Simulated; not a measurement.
`[SiH3]CBS` + H–F → `FBC[SiH3]` + H₂S at 500 K and 1 bar (ligand exchange at a B–S bond).

Computed with an electronic-structure code on PBE0-D4/def2-TZVP structures; ΔE is electronic, products minus reactants. CCSD(T)/CBS adds triple-zeta CCSD(T) − MP2 to the extrapolated MP2 energy (def2 sets, frozen cores). This one scheme is used for every species. One conformer a species, not always the lowest.

```tsv
species	CCSD(T)/CBS energy (Eh)	H − E (kJ/mol)	S (J/(mol·K))
`[SiH3]CBS`	-753.94430	242.6	404.5
H–F	-100.39570	39.4	188.7
`FBC[SiH3]`	-455.38583	218.5	382.2
H₂S	-398.97279	57.0	224.0
```

H − E and S are ideal-gas, rigid-rotor, harmonic terms from PBE0-D4/def2-TZVP, for one conformer and one mirror image of each species. 1 Eh = 2625.50 kJ/mol, R = 8.31446 J/(mol·K).

Problem. By hand: ΔE, ΔH, ΔS and ΔG.

Solution. ΔE = (-455.38583) + (-398.97279) − (-753.94430) − (-100.39570) = -0.01862 Eh = -48.9 kJ/mol. Δ(H − E) = 218.5 + 57.0 − 242.6 − 39.4 = -6.5, so ΔH = -55.4 kJ/mol. ΔS = 382.2 + 224.0 − 404.5 − 188.7 = 13.0 J/(mol·K). ΔG = -55.4 − 500 × (13.0)/1000 = -61.9 kJ/mol.

Problem. By hand: the equilibrium constant, and the temperature at which ΔG would vanish if ΔH and ΔS stayed fixed.

Solution. log₁₀ K = −ΔG/(RT ln 10) = 6.5. ΔH and −TΔS have one sign here, so there is no such temperature.

The number of gas molecules stays the same, so ΔS is small and ΔH decides. A doubt of 5 kJ/mol in ΔE shifts log₁₀ K by 0.5 here. Other conformers and mirror images would add mixing entropy, several J/(mol·K) or more a flexible species. Modes under 60 cm⁻¹, often nearly free rotors, make the harmonic entropy too high. These are equilibria of isolated gas molecules and say nothing of rates. Largest T1 diagnostic: 0.013 (customary marks: 0.02 for closed shells, 0.045 for open ones).

Wall times of runs on species here (2 to 11 atoms): PBE0-D4/def2-TZVP relaxation (4 runs), 0.6 to 56 s each; PBE0-D4/def2-TZVP vibrational analysis (4 runs), 1.2 s to 3.5 min each. They ran on 2 threads of Arm Neoverse V1 (where recorded). Some hosts were shared, and the program was a development build.
